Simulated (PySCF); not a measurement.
Species: C₂H₈GaN.
SMILES with atom numbers: `[CH3:1][N:2]([CH3:3])[GaH2:4]` (hydrogens: H5, H6, H7 on C1; H8, H9, H10 on C3; H11, H12 on Ga4)

Cartesian coordinates in Å at the PBE0-D3(BJ)/def2-SVP level; atoms count from 1:
```xyz
12
C2H8GaN angstrom
C     -0.4238    1.2081    0.2296
N     -0.0383   -0.1552   -0.0248
C     -1.1435   -1.0771    0.0011
Ga     1.6838   -0.6676   -0.3432
H     -1.1533    1.5768   -0.5191
H     -0.9015    1.3229    1.2233
H      0.4500    1.8762    0.2007
H     -1.9090   -0.8248   -0.7598
H     -1.6579   -1.0768    0.9831
H     -0.8034   -2.1047   -0.1964
H      1.9083   -2.1940   -0.5956
H      2.7531    0.4727   -0.3307
```

Method used: TDDFT wB97X-D/def2-SVPD, vertical, gas phase, core orbitals frozen in the response in PySCF. Relativistic effects, spin–orbit coupling among them, are left out although an element past zinc is present.

Ground-to-excited transition dipoles (e·a0, same axes as the geometry; the sign carries no meaning), for the states with f of 0.002 or more among the lowest 9:

```
state  E (hartree)      μx      μy      μz
   S1       0.1838  -1.067   0.317   0.199
   S2       0.2195  -0.019   0.020  -0.142
   S4       0.2425   0.046  -0.046   0.315
   S5       0.2510  -0.058   0.057  -0.389
   S6       0.2589  -0.023   0.025  -0.174
   S7       0.2721  -0.092   0.092  -0.637
   S9       0.2922   0.094   0.296   0.029
```

Q: What oscillator strength does each state have?

A: f = (2/3) ΔE |μ|² with ΔE in hartree (27.2114 eV).

```
state  |μ|² (au)  |μ| (D)      f
   S1      1.278     2.87  0.157
   S2      0.021     0.37  0.003
   S4      0.103     0.82  0.017
   S5      0.158     1.01  0.026
   S6      0.031     0.45  0.005
   S7      0.423     1.65  0.077
   S9      0.098     0.79  0.019
```

Q: Label these states by symmetry in C2v.

A: From a totally symmetric ground state, an allowed state transforms like the component of the dipole operator along its μ. Polarised along the twofold axis, so A1: S1. Polarised across the twofold axis, so B1 or B2: S2, S4, S5, S6, S7 and S9. Which of B1 and B2 hangs on the choice of axes; S2, S4, S5, S6 and S7 take one label and S9 the other.

Q: Which bond between heavy atoms lies closest to the direction of the S1 transition dipole?

A: N2–Ga4, at 0° from it; next C1–N2 and N2–C3 at 57°.

Q: What angle do the transition dipoles of S7 and S9 make?

A: |cos θ| = |μa·μb| / (|μa| |μb|) = 0.00, so θ ≈ 90° (taken between 0 and 90°, since the signs are arbitrary).

Q: How is the summed strength of these states shared among x, y and z?

A: (2/3) Σ ΔE μα² gives 0.144 for x, 0.032 for y and 0.128 for z, 0.304 in all.

All these states lie below the vertical ionisation energy of 8.27 eV (ΔSCF).

Time and hardware: the TDDFT wB97X-D/def2-SVPD run behind this (12 atoms in its input) took 2.3 min (wall time) on one thread (processor not recorded).
